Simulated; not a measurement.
1s eigenvalue (eV) across the periodic table, ions of charge +4 in their NIST ground configurations, period by period with the f blocks last; some elements are not shown. Calculated with a radial shooting solver on a logarithmic mesh with Libxc functionals: scalar-relativistic Kohn-Sham, PBE, spin-polarised, spherical densities, finite nucleus; open shells are filled with parallel spins first (spin-orbit coupling, left out, can overturn this in heavy ions); Fermi nuclear charge, rms radius of each element as measured or else 0.836 A^(1/3) + 0.57 fm.

C -357.73  N -480.33  O -620.48  F -777.69  Ne -953.20
Mg -1360.0  Al -1591.3  Si -1841.1  P -2142.8  S -2468.0  Cl -2817.9  Ar -3191.3
K -3588.5  Ca -4009.5  Sc -4454.3  Ti -4923.0  V -5420.3  Cr -5942.0  Mn -6488.3  Fe -7059.1  Co -7654.6  Ni -8275.8  Cu -8921.9  Zn -9593.0  Ga -10289  Ge -11011  As -11771  Se -12558  Br -13374  Kr -14217
Rb -15087  Sr -15986  Zr -17868  Nb -18855  Mo -19871  Tc -20915  Ru -21989  Rh -23092  Pd -24225  Ag -25387  Cd -26580  In -27802  Sn -29056  Sb -30348  Te -31671  I -33029  Xe -34419
Cs -35841  Ba -37297  Lu -63274  Hf -65307  Ta -67389  W -69514  Re -71681  Os -73892  Ir -76148  Pt -78448  Au -80795  Hg -83187  Tl -85628  Pb -88116  Bi -90659  Po -93252  At -95900  Rn -98596
Fr -101350  Ra -104160  Lr -153790  Rf -157680  Db -161670  Sg -165740  Bh -169910  Hs -174170
La -38787  Ce -40310  Pr -41862  Nd -43448  Pm -45069  Sm -46724  Eu -48414  Gd -50141  Tb -51904  Dy -53703  Ho -55541  Er -57416  Tm -59330  Yb -61282
Ac -107030  Th -109940  Pa -112930  U -115960  Np -119060  Pu -122220  Am -125440  Cm -128740  Bk -132100  Cf -135530  Es -139040  Fm -142610  Md -146260  No -149990

Time and hardware: 101 timed runs behind this took 0.05 to 2.8 s of wall time each (median 0.21 s), on one thread (processor not recorded).
